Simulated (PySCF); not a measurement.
C₅H₉O₂, charge +1, singlet, at a GFN2-xTB geometry.

Input for PySCF:
```python
from pyscf import gto, scf

mol = gto.Mole()
mol.atom = '''
    C     2.64458062   -0.07007123   -0.50424723
    C     1.27771519   -0.51430764   -0.10971693
    O     0.97500393   -1.63455360    0.19351909
    C     0.26308705    0.61217752   -0.12236214
    C    -1.02131824    0.41375702    0.10047826
    C    -1.78790725   -0.79679226    0.40481506
    O    -1.94310342    1.60821276   -0.01702034
    H     3.00870030    0.68375893    0.19237984
    H     2.62323352    0.37501649   -1.49781951
    H     3.32287322   -0.91875363   -0.50205637
    H     0.66189802    1.59041510   -0.34740887
    H    -2.57226957   -0.95889696   -0.33442828
    H    -2.24194258   -0.74717110    1.39512987
    H    -1.10457305   -1.64787516    0.38781835
    H    -1.48532732    2.46578543    0.11264879
    H    -2.72474057    1.49986742    0.56794391
'''
mol.basis = 'sto-3g'
mol.charge = 1
mol.verbose = 4
mol.build()

mf = scf.RHF(mol)
mf.kernel()
```

Task: What does this run give for the total energy, HOMO-LUMO gap, number of basis functions, nuclear repulsion energy, Mulliken (on the basis functions themselves) charges in atom order?

Result: 
```
Item                                                                                                                                                                                                                     Value
------------------------------------------------------------------  ----------------------------------------------------------------------------------------------------------------------------------------------------------
total energy                                                                                                                                                                                                    -339.694783 Ha
HOMO-LUMO gap                                                                                                                                                                                                         14.47 eV
number of basis functions                                                                                                                                                                                                   44
nuclear repulsion energy                                                                                                                                                                                           302.9672 Eh
Mulliken (on the basis functions themselves) charges in atom order  C1 -0.21, C2 0.24, O3 -0.18, C4 -0.07, C5 0.16, C6 -0.22, O7 -0.22, H8 0.09, H9 0.09, H10 0.11, H11 0.11, H12 0.11, H13 0.10, H14 0.15, H15 0.37, H16 0.37
```
